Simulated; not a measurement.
`[NH2][GeH]([SH])[TeH]`. The species carries charge 0 and has multiplicity 1. Te takes the def2 core potential.

Cartesian coordinates in Å:
```
N -0.279 1.619 0.031
Ge 0.149 -0.143 -0.218
S 1.383 -0.734 1.527
Te -1.885 -1.715 -0.255
H -0.869 2.021 -0.685
H -0.671 1.819 0.942
H 0.909 -0.259 -1.549
H 2.293 0.236 1.323
H -1.030 -2.845 -1.115
```

Problem. List the harmonic frequencies (cm⁻¹, unscaled) at PBE0-D4/def2-TZVP. (An estimate is asked.)

Solution. The calculation gave: 36, 91, 141, 173, 187, 235, 277, 407, 526, 563, 657, 681, 724, 752, 918, 1570, 2144, 2155, 2693, 3552, 3653.

Problem. Is this a minimum?

Solution. Yes, all 21 modes are real.

Problem. Give the ideal-gas thermochemistry at 298.15 K and 1 bar (rigid rotor, harmonic oscillator; point group C1, symmetry number 1).

Solution. Zero-point energy 132.4 kJ/mol; H(298) − E = 157.1 kJ/mol; entropy 398.7 J/(mol·K), of which translation 177.8, rotation 123.2, vibration 97.6; G(298) − E = 38.2 kJ/mol. Modes under 100 cm⁻¹ are hindered rotations or soft bends, so the harmonic entropy is rough.

Wall-clock times of runs on this molecule (9 atoms): PBE0-D4/def2-TZVP relaxation, 80 s; PBE0-D4/def2-TZVP vibrational analysis, 2.1 min. They ran on 4 threads (processor not recorded). The program was a development build.
